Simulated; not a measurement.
Program: an electronic-structure code.

The input (input.yaml):

```yaml
crystal:
  periodic: [false, false, false]
  atoms:
    - { symbol: O, position_ang: [-1.828143, -0.206859, 2.05374] }
    - { symbol: C, position_ang: [-1.375546, 0.185164, 0.712079] }
    - { symbol: Si, position_ang: [0.531882, -0.161719, 0.503065] }
    - { symbol: Si, position_ang: [1.367387, 0.211141, -1.677101] }
    - { symbol: F, position_ang: [1.1119, 1.865562, -2.113482] }
    - { symbol: H, position_ang: [-1.756782, -1.191177, 2.133396] }
    - { symbol: H, position_ang: [-1.962326, -0.30733, -0.08887] }
    - { symbol: H, position_ang: [-1.562108, 1.267324, 0.646567] }
    - { symbol: H, position_ang: [0.748678, -1.638001, 0.80464] }
    - { symbol: H, position_ang: [1.309313, 0.634422, 1.527042] }
    - { symbol: H, position_ang: [0.63643, -0.646544, -2.695552] }
    - { symbol: H, position_ang: [2.856417, -0.067282, -1.771424] }
basis:
  gaussian: { orbitals: "6-31G" }
hamiltonian:
  xc: pbe
  dispersion: d4
md:
  timestep: 1.0
  n_steps: 25
  ensemble: npt_langevin
  temperature: 300.0
  initial_velocities: maxwell_boltzmann
  seed: 368160
  pressure: 1.0
scf:
  lower_state_search: "off"
```

Command:

```bash
$ dft run input.yaml --threads 1 --pin off --max-ram 2048MiB --backend cpu --events-out ev --progress --plain --runs-dir out
```

Task: Does this input run?

Result: The program refused the input.

```
Error: invalid value for `basis.gaussian`: such a run doesn't read md.pressure; remove what it names
```

Timing: the PBE-D4/6-31G dynamics run behind this (12 atoms in its input) lasted 0.02 s of wall time on one thread of Intel Xeon 6975P-C (Granite Rapids). The host was shared, and the program was a development build.
